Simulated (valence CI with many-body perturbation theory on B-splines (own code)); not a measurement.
# Questions on Og LXXXVIII

Level of theory: relativistic CI+MBPT: three valence electrons over a frozen Dirac-Fock core [Ar] 3d10, radial functions for each j: 11 s, 11 p, 9 d, 7 f, 5 g, 2 h, 1 i, with the one-electron correlation potential Σ1, the two-electron term Σ2, the three-electron term Σ3, Breit, model QED; selected CI, second order for the rest (own B-spline code, finite nucleus).

The last digits are not significant, and no measured levels were compared; by estimate large intervals hold to a few tenths of a per cent, small ones and those within an open d or f shell to about a per cent. The list stops below the first excitations out of the core. The start configuration was taken from a lighter ion of the sequence.

Levels are named by their leading jj configuration (3d3/2^4 stands for four electrons in 3d with j = 3/2), which in mixed levels can hold well under half, so a name can repeat and another be missing.

Rates and lifetimes use the calculated energies. Strong lines usually hold to 10 to 20 %, long lifetimes can be off by a factor of two.

Q: What is the ground level?

A: (4s^2 4p1/2) J=1/2, composition 100 % 4s²4p ²P°, g = 0.640.

Q: Among levels below 3493.0 eV, which E1 lines absorb most strongly from the ground level?

A: to (4s^2 4d3/2) J=3/2 at 0.7452 nm, f = 1.35; to (4s 4p1/2 4p3/2) J=3/2 at 0.7939 nm, f = 0.778; to (4s 4p1/2 4p3/2) J=1/2 at 0.7923 nm, f = 0.627.

Q: How well does LS coupling describe the low levels?

A: Among the lowest 20 levels the leading LS term, summed over configurations, holds 64 % on average. For single configurations the figures are 63 % in LS and 99 % in jj coupling. Terms mix most in the J = 3/2 level at 1888.1 eV, where the leading one holds 34 %.

Q: What is the ionisation energy?

A: 9137.3 eV.

Q: Where does the other parity begin?

A: At (4s 4p1/2^2) J=1/2, 222.4 eV.

Timing: the calculation behind this needed 1.8 min on one thread of Arm Neoverse V2. The host was shared, so the time is rough.
